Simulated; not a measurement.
# Molecular dynamics of FH6O3Si2

Input file:

```yaml
crystal:
  periodic: [false, false, false]
  atoms:
    - { symbol: Si, position_ang: [-0.110998, -0.253324, 0.179335] }
    - { symbol: H, position_ang: [0.078537, 0.139324, 1.784707] }
    - { symbol: O, position_ang: [1.284231, -0.70182, -0.476299] }
    - { symbol: Si, position_ang: [2.664739, -1.455531, -0.975216] }
    - { symbol: H, position_ang: [2.355922, -2.346823, -2.110866] }
    - { symbol: H, position_ang: [3.644315, -0.433395, -1.39002] }
    - { symbol: H, position_ang: [3.215581, -2.249688, 0.142764] }
    - { symbol: F, position_ang: [-0.676235, 1.040646, -0.576798] }
    - { symbol: O, position_ang: [-1.206322, -1.451092, 0.024756] }
    - { symbol: H, position_ang: [-2.130312, -1.262187, -0.03195] }
    - { symbol: O, position_ang: [0.075479, 0.228683, 3.016153] }
    - { symbol: H, position_ang: [-0.159937, -0.668196, 3.233935] }
magnetization:
  spin_polarized: true
  initial_magnetization: 1
basis:
  gaussian: { orbitals: def2-SVP }
hamiltonian:
  xc: hf
md:
  timestep: 0.5
  n_steps: 200
  ensemble: nve
  temperature: 100.0
  initial_velocities: maxwell_boltzmann
  seed: 2057
```

Command:

```bash
$ dft run input.yaml --threads 4 --pin off --max-ram 5120MiB --backend cpu --events-out ev --progress --plain --runs-dir out
```

It starts at the highest image of a converged band. Of that band: A vibrational analysis at the climbing image gives one clearly imaginary mode, 2628i cm⁻¹, and a faint second one (17i cm⁻¹) that may be numerical noise or a soft torsion: probably a first-order saddle point.

Output, in part (one step line in 4, the closing report, with atoms numbered from 0):

```
md step     0: t =     0.00 fs  T =   100.0 K  F+E_penalty+E_count = -24627.70245634 eV  E_kin = 0.129260 eV  conserved = -24627.57319634 eV  (58 SCF iters)
md step     4: t =     2.00 fs  T =    84.6 K  F+E_penalty+E_count = -24627.68221240 eV  E_kin = 0.109333 eV  conserved = -24627.57287987 eV  (33 SCF iters)
md step     8: t =     4.00 fs  T =    76.5 K  F+E_penalty+E_count = -24627.67157223 eV  E_kin = 0.098822 eV  conserved = -24627.57275053 eV  (35 SCF iters)
md step    12: t =     6.00 fs  T =   120.4 K  F+E_penalty+E_count = -24627.72790758 eV  E_kin = 0.155650 eV  conserved = -24627.57225764 eV  (36 SCF iters)
md step    16: t =     8.00 fs  T =   280.3 K  F+E_penalty+E_count = -24627.93629932 eV  E_kin = 0.362287 eV  conserved = -24627.57401244 eV  (37 SCF iters)
md step    20: t =    10.00 fs  T =   290.6 K  F+E_penalty+E_count = -24627.95142601 eV  E_kin = 0.375570 eV  conserved = -24627.57585627 eV  (36 SCF iters)
md step    24: t =    12.00 fs  T =   169.2 K  F+E_penalty+E_count = -24627.78930076 eV  E_kin = 0.218698 eV  conserved = -24627.57060322 eV  (65 SCF iters)
md step    28: t =    14.00 fs  T =   449.8 K  F+E_penalty+E_count = -24628.15820531 eV  E_kin = 0.581419 eV  conserved = -24627.57678632 eV  (68 SCF iters)
md step    32: t =    16.00 fs  T =   388.5 K  F+E_penalty+E_count = -24628.07577337 eV  E_kin = 0.502206 eV  conserved = -24627.57356715 eV  (66 SCF iters)
md step    36: t =    18.00 fs  T =   271.4 K  F+E_penalty+E_count = -24627.92275634 eV  E_kin = 0.350773 eV  conserved = -24627.57198353 eV  (73 SCF iters)
md step    40: t =    20.00 fs  T =   397.9 K  F+E_penalty+E_count = -24628.08730792 eV  E_kin = 0.514318 eV  conserved = -24627.57299010 eV  (61 SCF iters)
md step    44: t =    22.00 fs  T =   575.9 K  F+E_penalty+E_count = -24628.32060923 eV  E_kin = 0.744380 eV  conserved = -24627.57622956 eV  (64 SCF iters)
md step    48: t =    24.00 fs  T =   407.6 K  F+E_penalty+E_count = -24628.09920594 eV  E_kin = 0.526852 eV  conserved = -24627.57235355 eV  (68 SCF iters)
md step    52: t =    26.00 fs  T =   487.3 K  F+E_penalty+E_count = -24628.20344566 eV  E_kin = 0.629856 eV  conserved = -24627.57358989 eV  (66 SCF iters)
md step    56: t =    28.00 fs  T =   682.6 K  F+E_penalty+E_count = -24628.45823005 eV  E_kin = 0.882383 eV  conserved = -24627.57584744 eV  (67 SCF iters)
md step    60: t =    30.00 fs  T =   545.5 K  F+E_penalty+E_count = -24628.27768671 eV  E_kin = 0.705062 eV  conserved = -24627.57262510 eV  (67 SCF iters)
md step    64: t =    32.00 fs  T =   524.0 K  F+E_penalty+E_count = -24628.24945313 eV  E_kin = 0.677366 eV  conserved = -24627.57208706 eV  (67 SCF iters)
md step    68: t =    34.00 fs  T =   730.5 K  F+E_penalty+E_count = -24628.51840770 eV  E_kin = 0.944207 eV  conserved = -24627.57420028 eV  (173 SCF iters)
md step    72: t =    36.00 fs  T =   790.6 K  F+E_penalty+E_count = -24628.59822864 eV  E_kin = 1.021911 eV  conserved = -24627.57631802 eV  (67 SCF iters)
md step    76: t =    38.00 fs  T =   579.9 K  F+E_penalty+E_count = -24628.32011594 eV  E_kin = 0.749594 eV  conserved = -24627.57052241 eV  (69 SCF iters)
md step    80: t =    40.00 fs  T =   776.3 K  F+E_penalty+E_count = -24628.57932947 eV  E_kin = 1.003460 eV  conserved = -24627.57586938 eV  (68 SCF iters)
md step    84: t =    42.00 fs  T =   776.4 K  F+E_penalty+E_count = -24628.57799007 eV  E_kin = 1.003623 eV  conserved = -24627.57436684 eV  (66 SCF iters)
md step    88: t =    44.00 fs  T =   609.2 K  F+E_penalty+E_count = -24628.35962467 eV  E_kin = 0.787467 eV  conserved = -24627.57215779 eV  (67 SCF iters)
md step    92: t =    46.00 fs  T =   652.9 K  F+E_penalty+E_count = -24628.41634415 eV  E_kin = 0.843925 eV  conserved = -24627.57241941 eV  (68 SCF iters)
md step    96: t =    48.00 fs  T =   853.0 K  F+E_penalty+E_count = -24628.67773761 eV  E_kin = 1.102641 eV  conserved = -24627.57509674 eV  (108 SCF iters)
md step   100: t =    50.00 fs  T =   799.8 K  F+E_penalty+E_count = -24628.60916559 eV  E_kin = 1.033761 eV  conserved = -24627.57540413 eV  (117 SCF iters)
md step   104: t =    52.00 fs  T =   691.3 K  F+E_penalty+E_count = -24628.46555823 eV  E_kin = 0.893546 eV  conserved = -24627.57201181 eV  (109 SCF iters)
md step   108: t =    54.00 fs  T =   892.6 K  F+E_penalty+E_count = -24628.73042129 eV  E_kin = 1.153812 eV  conserved = -24627.57660893 eV  (114 SCF iters)
md step   112: t =    56.00 fs  T =   806.0 K  F+E_penalty+E_count = -24628.61611900 eV  E_kin = 1.041886 eV  conserved = -24627.57423261 eV  (131 SCF iters)
md step   116: t =    58.00 fs  T =   663.2 K  F+E_penalty+E_count = -24628.43003818 eV  E_kin = 0.857249 eV  conserved = -24627.57278872 eV  (126 SCF iters)
md step   120: t =    60.00 fs  T =   735.9 K  F+E_penalty+E_count = -24628.52450926 eV  E_kin = 0.951164 eV  conserved = -24627.57334489 eV  (123 SCF iters)
md step   124: t =    62.00 fs  T =   904.4 K  F+E_penalty+E_count = -24628.74514633 eV  E_kin = 1.168998 eV  conserved = -24627.57614871 eV  (107 SCF iters)
md step   128: t =    64.00 fs  T =   778.1 K  F+E_penalty+E_count = -24628.58005356 eV  E_kin = 1.005812 eV  conserved = -24627.57424134 eV  (110 SCF iters)
md step   132: t =    66.00 fs  T =   738.5 K  F+E_penalty+E_count = -24628.52750954 eV  E_kin = 0.954572 eV  conserved = -24627.57293718 eV  (107 SCF iters)
md step   136: t =    68.00 fs  T =   931.7 K  F+E_penalty+E_count = -24628.78075620 eV  E_kin = 1.204294 eV  conserved = -24627.57646225 eV  (108 SCF iters)
md step   140: t =    70.00 fs  T =   818.0 K  F+E_penalty+E_count = -24628.63140845 eV  E_kin = 1.057410 eV  conserved = -24627.57399815 eV  (120 SCF iters)
md step   144: t =    72.00 fs  T =   691.4 K  F+E_penalty+E_count = -24628.46647773 eV  E_kin = 0.893741 eV  conserved = -24627.57273712 eV  (103 SCF iters)
md step   148: t =    74.00 fs  T =   780.9 K  F+E_penalty+E_count = -24628.58305419 eV  E_kin = 1.009370 eV  conserved = -24627.57368426 eV  (116 SCF iters)
md step   152: t =    76.00 fs  T =   909.7 K  F+E_penalty+E_count = -24628.75222638 eV  E_kin = 1.175882 eV  conserved = -24627.57634402 eV  (114 SCF iters)
md step   156: t =    78.00 fs  T =   733.8 K  F+E_penalty+E_count = -24628.52203041 eV  E_kin = 0.948570 eV  conserved = -24627.57346078 eV  (112 SCF iters)
md step   160: t =    80.00 fs  T =   734.5 K  F+E_penalty+E_count = -24628.52302704 eV  E_kin = 0.949460 eV  conserved = -24627.57356720 eV  (114 SCF iters)
md step   164: t =    82.00 fs  T =   902.7 K  F+E_penalty+E_count = -24628.74317272 eV  E_kin = 1.166880 eV  conserved = -24627.57629315 eV  (114 SCF iters)
md step   168: t =    84.00 fs  T =   769.0 K  F+E_penalty+E_count = -24628.56761114 eV  E_kin = 0.993957 eV  conserved = -24627.57365437 eV  (114 SCF iters)
md step   172: t =    86.00 fs  T =   674.7 K  F+E_penalty+E_count = -24628.44498029 eV  E_kin = 0.872153 eV  conserved = -24627.57282752 eV  (108 SCF iters)
md step   176: t =    88.00 fs  T =   788.9 K  F+E_penalty+E_count = -24628.59346915 eV  E_kin = 1.019694 eV  conserved = -24627.57377498 eV  (121 SCF iters)
md step   180: t =    90.00 fs  T =   914.4 K  F+E_penalty+E_count = -24628.75853518 eV  E_kin = 1.181929 eV  conserved = -24627.57660620 eV  (115 SCF iters)
md step   184: t =    92.00 fs  T =   719.8 K  F+E_penalty+E_count = -24628.50317169 eV  E_kin = 0.930382 eV  conserved = -24627.57278990 eV  (123 SCF iters)
md step   188: t =    94.00 fs  T =   755.0 K  F+E_penalty+E_count = -24628.55021547 eV  E_kin = 0.975903 eV  conserved = -24627.57431248 eV  (128 SCF iters)
md step   192: t =    96.00 fs  T =   870.1 K  F+E_penalty+E_count = -24628.70045610 eV  E_kin = 1.124650 eV  conserved = -24627.57580654 eV  (132 SCF iters)
md step   196: t =    98.00 fs  T =   727.2 K  F+E_penalty+E_count = -24628.51351523 eV  E_kin = 0.940003 eV  conserved = -24627.57351246 eV  (128 SCF iters)
md step   200: t =   100.00 fs  T =   658.1 K  F+E_penalty+E_count = -24628.42338464 eV  E_kin = 0.850676 eV  conserved = -24627.57270829 eV  (343 SCF iters)
Total energy: -24628.42338464 eV, -905.0778656406 hartree
Atom 0 at    -0.086848    -0.063234    -0.217972 Å, force     0.982319     1.020933     1.146207 eV/Å
Atom 1 at     0.340076     1.021513     0.939897 Å, force    -0.934692    -2.039404    -1.761576 eV/Å
Atom 2 at     1.212574    -0.789371    -0.876178 Å, force    -0.252486     0.035711     0.475495 eV/Å
Atom 3 at     2.698356    -1.451340    -1.108764 Å, force     0.140002     0.142378     0.227659 eV/Å
Atom 4 at     2.575020    -2.497846    -2.150404 Å, force     0.144139     0.113017     0.032625 eV/Å
Atom 5 at     3.651311    -0.365991    -1.511022 Å, force    -0.197461    -0.423956     0.064168 eV/Å
Atom 6 at     3.135101    -2.075832     0.177366 Å, force     0.052759     0.107662    -0.309687 eV/Å
Atom 7 at    -0.661335     0.777848    -1.448266 Å, force    -0.455256     0.181984     0.095584 eV/Å
Atom 8 at    -1.181040    -1.185703     0.283298 Å, force     0.395144     0.560156    -0.080546 eV/Å
Atom 9 at    -1.401682    -1.929625    -0.265609 Å, force     0.125929     0.302541     0.123960 eV/Å
Atom 10 at    -0.028713    -0.006803     5.096163 Å, force     0.465729     0.304843     0.126582 eV/Å
Atom 11 at    -0.796239    -0.518151     4.883511 Å, force    -0.466128    -0.305865    -0.140470 eV/Å
Dipole moment:    -0.105441    -0.574151    -0.056354 e Å
```

All steps were run. The conserved energy stayed within 0.3 meV per atom of its start (net change 0.041 meV per atom), so the integration is sound. The kinetic energy rose, since the run started high on the potential surface and went downhill. It ends in pieces (FH5O2Si2 + HO), so much of that is their flight and rotation, not heat. A run of 0.1 ps of so small a system gives no equilibrium averages.

Between its relaxed ends the band would form H2–O11 and break Si1–H2. These pairs go: H2–O11 1.23 → 4.30 Å, Si1–H2 1.66 → 1.64 Å. In the last frame they stand as before the step (other bonds may differ from the relaxed reactants and products). It ends as FH5O2Si2 + HO. Pairs count as bonded within 1.25 times the sum of covalent radii (0.12 Å more for H–H).

Last frame:

```xyz
12
Properties=species:S:1:pos:R:3
Si -0.087 -0.063 -0.218
H 0.340 1.022 0.940
O 1.213 -0.789 -0.876
Si 2.698 -1.451 -1.109
H 2.575 -2.498 -2.150
H 3.651 -0.366 -1.511
H 3.135 -2.076 0.177
F -0.661 0.778 -1.448
O -1.181 -1.186 0.283
H -1.402 -1.930 -0.266
O -0.029 -0.007 5.096
H -0.796 -0.518 4.883
```

The run took 9.2 min on 4 threads of Arm Neoverse V1, with other jobs on the host, peak memory 0.58 GiB.
